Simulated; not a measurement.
Program: an electronic-structure code. Geometries: PBE0-D4/def2-TZVP. ΔE: electronic, gas phase. CCSD(T)/CBS is the MP2 limit (def2-TZVPP, def2-QZVPP) plus CCSD(T) − MP2 in def2-TZVPP, frozen cores. This one scheme is used for every species. DFT in def2-TZVPP. B3LYP here is the variant with VWN-RPA as its local correlation; programs differ in this. HSE06 is defined as in plane-wave codes. Each species was taken in one conformer, which may not be the lowest.

Reaction (redistribution): `BN[SiH2]C` + `C[CH2][Al]([CH3])[OH]` → `C[SiH2][Al]([CH3])[OH]` + `BNCC`

```csv
level,ΔE (kJ/mol),difference from CCSD(T)/CBS
LDA (SPW92),67.7,-25.6
PBE-D4,70.4,-22.9
revPBE-D4,71.8,-21.5
r2SCAN-D4,88.1,-5.2
B97M-V,90.5,-2.8
PBE0-D4,77.1,-16.2
B3LYP-D4,89.3,-4.0
r2SCANh-D4,89.2,-4.1
r2SCAN0-D4,90.6,-2.7
HSE06-D4,77.0,-16.3
BHLYP-D4,95.8,2.5
CAM-B3LYP-D4,92.6,-0.7
ωB97X-V,87.4,-5.9
ωB97M-V,98.5,5.2
B2PLYP,93.1,-0.2
PBE-QIDH,88.5,-4.8
PBE,68.9,-24.4
BLYP,81.9,-11.4
PBE0,75.9,-17.4
B3LYP,86.9,-6.4
r2SCANh,88.9,-4.4
r2SCAN0,90.3,-3.0
HSE06,75.9,-17.4
CAM-B3LYP,91.5,-1.8
LC-ωPBE,85.4,-7.9
RPA@PBE/def2-TZVPP,85.8,-7.5
MP2/def2-SVP,82.5,-10.8
CCSD/def2-SVP,72.7,-20.6
CCSD(T)/def2-SVP,70.4,-22.9
HF/def2-TZVPP,98.9,5.6
MP2/def2-TZVPP,101.8,8.5
SCS-MP2/def2-TZVPP,98.9,5.6
CCSD/def2-TZVPP,91.8,-1.5
CCSD(T)/def2-TZVPP,90.0,-3.3
HF/def2-QZVPP,100.2,6.9
MP2/def2-QZVPP,104.2,10.9
SCS-MP2/def2-QZVPP,101.3,8.0
HF/CBS(def2),100.4,7.1
MP2/CBS(def2),105.1,11.8
CCSD/CBS(def2),95.1,1.8
CCSD(T)/CBS,93.3,0
```

Largest T1 diagnostic among the species: 0.012.

From BLYP to BHLYP (50 % exact exchange), in def2-TZVPP and without D4, ΔE moves by +12.4 kJ/mol. Leaving LDA and LC-ωPBE aside and taking each functional with its dispersion term where it has one, the values spread over 28.2 kJ/mol, from PBE-D4 to ωB97M-V. At CCSD(T), def2-SVP lies −22.9 kJ/mol from the extrapolated value and def2-TZVPP −3.3 kJ/mol.

CCSD(T)/CBS has its own doubt, a few kJ/mol and more with outer-core shells, so smaller differences from it don't rank the levels.

Wall times of runs on species here (12 to 14 atoms): revPBE-D4/def2-TZVPP single point (4 runs), 1.4 to 4.3 s each; CAM-B3LYP-D4/def2-TZVPP single point (4 runs), 2.9 to 5.5 s each; B97M-V/def2-TZVPP single point (4 runs), 4.7 to 14 s each; PBE0-D4/def2-TZVP vibrational analysis (4 runs), 2.3 to 4.7 min each. They ran on 2 to 4 threads of Intel Xeon Platinum 8259CL (where recorded). Some hosts were shared, so the times are rough. The program was a development build.
